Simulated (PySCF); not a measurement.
C4H10AlO, charge +1, singlet, at a GFN2-xTB geometry (such geometries of metal compounds can be far from the true shape); B3LYP/STO-3G (PySCF).

Starting point, a job that works:

Here is a job for PySCF.
```python
from pyscf import gto, scf, dft

mol = gto.Mole()
mol.atom = '''
    Al   -0.104200    0.571405    1.337624
    C     0.040789    1.182292    3.199812
    H    -0.308122    0.387428    3.870116
    H    -0.579486    2.077126    3.334644
    H     1.087295    1.421936    3.423357
    O    -0.274420    0.102685   -0.188834
    C    -0.297404   -0.400195   -1.551553
    C    -0.347743   -1.914148   -1.494772
    C     0.929434    0.126224   -2.269531
    H    -1.210492   -0.000544   -2.004033
    H     0.556054   -2.304411   -1.029869
    H    -0.425518   -2.315440   -2.501820
    H    -1.213038   -2.244423   -0.923118
    H     0.949981    1.213950   -2.239896
    H     1.834085   -0.259748   -1.802618
    H     0.908744   -0.190666   -3.308939
'''
mol.basis = 'sto-3g'
mol.charge = 1
mol.spin = 0
mol.verbose = 4
mol.build()

mf = dft.RKS(mol)
mf.xc = 'b3lyp'
mf.kernel()
```

It converges to -470.12341 Eh.

Edit:
```diff
 mol.basis = 'sto-3g'
-mol.charge = 1
+mol.charge = 2
 mol.spin = 0
```

Problem. What does the program do after this edit?

Solution. The charge was typed as 2. The program stops before any SCF cycle: `RuntimeError: Electron number 53 and spin 0 are not consistent`.

Edit:
```diff
 mol.atom = '''
-    Al   -0.104200    0.571405    1.337624
-    C     0.040789    1.182292    3.199812
-    H    -0.308122    0.387428    3.870116
-    H    -0.579486    2.077126    3.334644
-    H     1.087295    1.421936    3.423357
-    O    -0.274420    0.102685   -0.188834
-    C    -0.297404   -0.400195   -1.551553
-    C    -0.347743   -1.914148   -1.494772
-    C     0.929434    0.126224   -2.269531
-    H    -1.210492   -0.000544   -2.004033
-    H     0.556054   -2.304411   -1.029869
-    H    -0.425518   -2.315440   -2.501820
-    H    -1.213038   -2.244423   -0.923118
-    H     0.949981    1.213950   -2.239896
-    H     1.834085   -0.259748   -1.802618
-    H     0.908744   -0.190666   -3.308939
+Al   -0.19690903    1.07979952    2.52774375
+C     0.07707960    2.23420859    6.04676748
+H    -0.58226538    0.73213240    7.31345990
+H    -1.09506985    3.92519891    6.30156430
+H     2.05468992    2.68706910    6.46920772
+O    -0.51857874    0.19404664   -0.35684534
+C    -0.56201215   -0.75625829   -2.93200984
+C    -0.65713865   -3.61721592   -2.82470985
+C     1.75637541    0.23852966   -4.28879210
+H    -2.28749911   -0.00102769   -3.78707340
+H     1.05078890   -4.35470537   -1.94617102
+H    -0.80411184   -4.37554819   -4.72775450
+H    -2.29230983   -4.24134465   -1.74443996
+H     1.79520306    2.29403222   -4.23278969
+H     3.46591843   -0.49085181   -3.40645493
+H     1.71727775   -0.36030607   -6.25298855
 '''
```

Problem. What does the program do after this edit?

Solution. Coordinates in bohr were typed where the program reads ångström. The run doesn't converge: `SCF not converged.`.

Edit:
```diff
 mol.atom = '''
-    Al   -0.104200    0.571405    1.337624
-    C     0.040789    1.182292    3.199812
-    H    -0.308122    0.387428    3.870116
-    H    -0.579486    2.077126    3.334644
-    H     1.087295    1.421936    3.423357
-    O    -0.274420    0.102685   -0.188834
-    C    -0.297404   -0.400195   -1.551553
-    C    -0.347743   -1.914148   -1.494772
-    C     0.929434    0.126224   -2.269531
-    H    -1.210492   -0.000544   -2.004033
-    H     0.556054   -2.304411   -1.029869
-    H    -0.425518   -2.315440   -2.501820
-    H    -1.213038   -2.244423   -0.923118
-    H     0.949981    1.213950   -2.239896
-    H     1.834085   -0.259748   -1.802618
-    H     0.908744   -0.190666   -3.308939
+Al   -0.10419977    0.57140530    1.33762439
+C     0.04078877    1.18229227    3.19981155
+H    -0.30812157    0.38742778    3.87011631
+H    -0,57948601    2.07712581    3.33464422
+H     1.08729508    1.42193573    3.42335730
+O    -0.27442005    0.10268506   -0.18883442
+C    -0.29740402   -0.40019465   -1.55155279
+C    -0.34774280   -1.91414823   -1.49477208
+C     0.92943384    0.12622446   -2.26953104
+H    -1.21049240   -0.00054383   -2.00403294
+H     0.55605354   -2.30441084   -1.02986935
+H    -0.42551766   -2.31544039   -2.50181994
+H    -1.21303812   -2.24442293   -0.92311787
+H     0.94998055    1.21394957   -2.23989584
+H     1.83408505   -0.25974759   -1.80261832
+H     0.90874425   -0.19066576   -3.30893904
 '''
```

Problem. What happens when this is run?

Solution. A coordinate of atom 4 has a decimal comma. The run doesn't converge: `SCF not converged.`.

Edit:
```diff
 mf.xc = 'b3lyp'
-mf.kernel()
+mf.kernel
+print('E =', mf.e_tot)
```

Problem. What happens when this is run?

Solution. mf.kernel was named but not called. No SCF is run; the script ends without an error and prints an energy of 0.
